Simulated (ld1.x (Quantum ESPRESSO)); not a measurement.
## Tm (Z = 69): TM pseudisation with PBEsol, fully relativistic reference atom.

- Element: Tm
- Generator: ld1.x (Quantum ESPRESSO) 7.5
- Type: norm-conserving Troullier–Martins (Kleinman–Bylander form)
- Functional: PBEsol
- Relativity: fully relativistic
- Frozen core: [Kr] 4d10 4f12
- Valence charge: 11
- Reference configuration: 5s2 5p6 5d1.5 6s1.5 6p0
- Partial waves: 5p (bound): rc 1.65 bohr; 5d (bound): rc 2.05 bohr; 5s (bound): rc 1.85 bohr
- Local potential: the s channel
- Core correction: a·sin(br)/r model core, default radius (core density twice the valence density)

Open shells are filled in proportion to 2j + 1 (rel_dist='average').

Occupied shells without a wave of their own: 6s. They enter only through the test configuration that unscreens the potential, and ld1.x also counts them in the model core charge.

All-electron outer shells of the reference configuration (PBEsol, scalar-relativistic, ld1.x):

```csv
shell,level (eV),outermost node (bohr),outermost maximum (bohr)
4d,-178.23,0.24,0.50
5s,-57.04,0.59,1.08
5p,-29.81,0.63,1.24
4f,-8.97,–,0.49
6s,-4.33,1.47,3.17
5d,-1.68,0.71,1.90
6p,-1.25,1.79,4.44
```

(1) Does the potential have ghost states?

(2) Tests: 5s2 5p6 5d1 6s2 6p0; 5s2 5p6 5d1 6s1 6p0; 5s2 5p6 5d1 6s0 6p0; 5s2 5p6 5d0 6s0 6p0; 5s2 5p6 5d1 6s0 6p1; 5s2 5p6 5d0 6s2 6p0; 5s1 5p6 5d1 6s2 6p0. Which has the largest error in its energy relative to the reference configuration, and how large is it?

Results:

(1) No extra level below or beside the all-electron valence levels (p1/2, p3/2, d3/2, d5/2, s, f tested).

(2) 5s2 5p6 5d0 6s0 6p0, with -3994 meV (all-electron minus pseudo) on +38.66 eV.

ld1.x takes every shell without a wave as core, so the model core holds the 6s electrons as well and exchange and correlation see them twice. This cancels in the reference configuration, but the file is broken for other ones, and its errors say nothing about a proper core correction.

The calculation behind this needed 2.5 s (wall time) on one thread (processor not recorded).
